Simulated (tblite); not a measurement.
Compound: C₆H₈FOSi (doublet state).
Numbering: `[CH:1]#[C:2][C@@H:3]1[CH2:4][O:5][CH2:6][C@H:7]([F:8])[SiH:9]1` (hydrogens: H10 on C1; H11 on C3; H12, H13 on C4; H14, H15 on C6; H16 on C7; H17 on Si9)

Computed geometry: GFN2-xTB, gas phase. This method treats the open shell by occupation alone, without spin polarisation.

(1) List the bond lengths, angles and torsions at this level.

Answers

(1) 
| bond | length (Å) |
| --- | --- |
| C1≡C2 | 1.197 |
| C2–C3 | 1.442 |
| C3–C4 | 1.540 |
| C4–O5 | 1.409 |
| O5–C6 | 1.404 |
| C6–C7 | 1.532 |
| C7–F8 | 1.388 |
| C7–Si9 | 1.927 |
| C3–Si9 | 1.924 |
| C1–H10 | 1.048 |
| C3–H11 | 1.098 |
| C4–H12 | 1.094 |
| C4–H13 | 1.100 |
| C6–H14 | 1.100 |
| C6–H15 | 1.094 |
| C7–H16 | 1.098 |
| Si9–H17 | 1.464 |

A selection of angles:
| angle | degrees |
| --- | --- |
| C1–C2–C3 | 178.9 |
| C2–C3–C4 | 110.7 |
| C2–C3–Si9 | 113.0 |
| C4–C3–Si9 | 109.2 |
| C3–C4–O5 | 113.2 |
| C4–O5–C6 | 114.9 |
| O5–C6–C7 | 112.5 |
| C6–C7–F8 | 108.5 |
| C6–C7–Si9 | 110.7 |
| F8–C7–Si9 | 111.5 |
| C3–Si9–C7 | 101.8 |

Dihedral angles: C2–C3–C4–O5 179° (antiperiplanar); C3–C4–O5–C6 76° (synclinal); C4–O5–C6–C7 -75° (synclinal); O5–C6–C7–F8 177° (antiperiplanar); C6–C7–Si9–C3 -38° (synclinal); C2–C3–Si9–C7 162° (antiperiplanar).

Si9 (silicon bonded to 2 C and H) is pyramidal (angles 113.5°, 112.2° and 101.8°, sum 327.6°, 0.58 Å off the plane of its three neighbours). The 6-membered ring C3–C4–O5–C6–C7–Si9 has internal angles of 101.8° to 114.9°; it is puckered, 0.24 Å rms from its mean plane, widest ring torsion 76°. O5 (oxygen bonded to 2 C) is bent (angle 114.9°). The C–C distances run from 1.197 Å (C1≡C2, drawn triple) to 1.540 Å (C3–C4, drawn single), a spread of 0.343 Å. Of the pairs four or more bonds apart, H13···H14 is among the closest relative to their van der Waals radii: 2.28 Å, 95 % of the sum of Bondi's values.

Point group: C1 (no symmetry element, even within 0.4 Å). Its GFN2-xTB frequencies are all real (lowest 51 cm⁻¹). 2 starts were optimised and ended at 0.00 and 0.55 kcal/mol (GFN2-xTB); the lowest of these is shown.

Time: 0.34 s wall. Hardware: an Arm Neoverse V1 with one thread, no GPU, on a shared host. That covers the optimisation of the geometry.

One conformer stands for the species.
